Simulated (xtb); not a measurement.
The xtb input:
```
$ xtb mol.xyz --gfn 2 --opt vtight --json

# file mol.xyz
3

Cl    -1.38046867    -0.32233249     0.05710460
C     -0.06261350     0.63140593     0.05844001
Cl     1.41490932    -0.27383362    -0.02957976
```

### Question
What is the computed HOMO-LUMO gap (xtb with GFN2-xTB)?

### Answer
1.83 eV

### Question
Predict the dipole moment from GFN2-xTB.

### Answer
1.43 D

### Question
Give the total energy at the end of the optimisation at the level GFN2-xTB.

### Answer
-11.1379 Eh
